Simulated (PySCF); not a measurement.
A species of formula C7H8P2 has this rotational fingerprint, computed with PBE0/pcSseg-1 in PySCF (dipole) on a GFN2-xTB geometry, gas phase:

| Quantity | Value |
| --- | --- |
| Rotational constants | A = 2505, B = 711.8, C = 612.6 MHz |
| Dipole components | \|μa\| = 0.65 D, \|μb\| = 0.27 D, \|μc\| = 0.29 D |
| Inertial defect | -86.73 u·Å² |
| κ | -0.90 |

Task: Which structure is it? (One computed conformer of each.)
A. `[cH:1]1[cH:2][p:3][c:4]([CH:5]2[CH2:6][CH2:7]2)[p:8][cH:9]1` with P3–C4–C5–C6 -146°
B. `[H]/[P:1]=[P:2]/[CH2:3][c:4]1[cH:5][cH:6][cH:7][cH:8][cH:9]1` with P1–P2–C3–C4 84°, P2–C3–C4–C5 -90°
C. `[H]/[P:9]=[P:8]/[c:7]1[c:2]([CH3:1])[cH:3][cH:4][cH:5][cH:6]1` with C6–C7–P8–P9 -42°
D. `[CH2:1]=[CH:2][c:3]1[cH:4][cH:5][p:6][c:7]([CH3:8])[p:9]1` with C1–C2–C3–C4 7°

Result: B. It is [H]/P=P/Cc1ccccc1, an asymmetric top, point group C1. The candidates at the same level (rigid rotor, commonest isotopes):

```csv
SMILES,A (MHz),B (MHz),C (MHz),μa (D),μb (D),μc (D),Δ (u·Å²),point group,rotor
C=Cc1ccpc(C)p1,2260,878.1,635.4,0.84,0.50,0.10,-3.75,–,asymmetric top
c1cpc(C2CC2)pc1,2239,973.9,716.7,0.36,0.25,0.00,-39.38,Cs,asymmetric top
[H]/P=P/Cc1ccccc1,2505,711.8,612.6,0.65,0.27,0.29,-86.73,C1,asymmetric top
[H]/P=P/c1ccccc1C,2100,866.3,644.6,1.29,0.30,0.01,-39.98,C1,asymmetric top
```

`c1cpc(C2CC2)pc1` has B 37 % too high; `C=Cc1ccpc(C)p1` has B 23 % too high; `[H]/P=P/c1ccccc1C` has B 22 % too high. No structure here is proved a minimum.

Cost: 4 timed runs behind this (PBE0/pcSseg-1 NMR shielding; inputs of 17 atoms) took 40 s to 1.7 min of wall time each, on one thread of Arm Neoverse V2 (where recorded). Some hosts were shared with other jobs.
